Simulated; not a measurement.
The numbers below are computed, except where a source is named.
Code: a radial shooting solver on a logarithmic mesh with Libxc functionals. Model: scalar-relativistic Kohn-Sham, LB94 model potential, spin-unpolarised, spherical densities, finite nucleus; Fermi nuclear charge, rms radius of each element as measured or else 0.836 A^(1/3) + 0.57 fm. Response by self-consistent Sternheimer equations with the Hartree and adiabatic LDA kernel, the relativistic mass of each level held fixed and spin-orbit coupling left out. For heavy and open-shell atoms this level of theory can miss by tens of per cent. Rank Fm, Pu, Al3+, Ac, Sm2+, Ag3+, F, La, Rn3+ (NIST ground configurations) by static dipole polarisability, largest first.

Answer. La 150.7, Ac 144.3, Pu 105.7, Fm 79.47, Rn3+ 10.67, Sm2+ 9.626, Ag3+ 4.067, F 3.546, Al3+ 0.2786 bohr^3.

Cost: 9 timed runs behind this took 0.19 to 1.4 s of wall time each (median 0.93 s), on one thread (processor not recorded).
